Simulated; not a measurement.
The chlorine ion Cl2+, 15 electrons, occupied as [Ne] 3s2 3p3.

Calculated with a radial shooting solver on a logarithmic mesh with Libxc functionals: Dirac Kohn-Sham, PBE, spin-unpolarised, spherical densities, finite nucleus; open shells fill j = l - 1/2 first; Fermi nuclear charge, rms radius 3.3654 fm.

Energy parts (eV):
| part | energy |
|---|---|
| total | -12517.106 |
| kinetic | 12584.325 |
| electron-nucleus | -29470.641 |
| Hartree | 5111.858 |
| exchange-correlation | -742.648 |

Orbitals (lengths in bohr, moments of r in powers of bohr):
\begin{tabular}{lrrrrr}
orbital & occ. & eigenvalue (eV) & <r> & <1/r> & <r^4> \\ \hline
1s1/2 & 2 & -2779.629 & 0.09096 & 16.68 & 0.0003202 \\
2s1/2 & 2 & -280.5014 & 0.4436 & 3.316 & 0.09861 \\
2p1/2 & 2 & -220.6551 & 0.4047 & 3.227 & 0.08895 \\
2p3/2 & 4 & -218.9533 & 0.4070 & 3.203 & 0.09074 \\
3s1/2 & 2 & -44.8908 & 1.442 & 0.9590 & 9.134 \\
3p1/2 & 2 & -31.7705 & 1.599 & 0.8476 & 15.08 \\
3p3/2 & 1 & -31.6078 & 1.605 & 0.8436 & 15.30 \\
3d3/2 & 0 & -13.9591 & 2.180 & 0.5808 & 66.08 \\
3d5/2 & 0 & -13.9515 & 2.182 & 0.5804 & 66.21 \\
4s1/2 & 0 & -12.5016 & 3.712 & 0.3608 & 351.3 \\
\end{tabular}

The highest occupied level is 3p3/2 at -31.608 eV. The density falls to 0.001 e/bohr^3 at r = 3.29 bohr. The electron density at the nucleus is 3598 e/bohr^3.

Cost: the run behind this took 0.08 s (wall time) on one thread (processor not recorded).
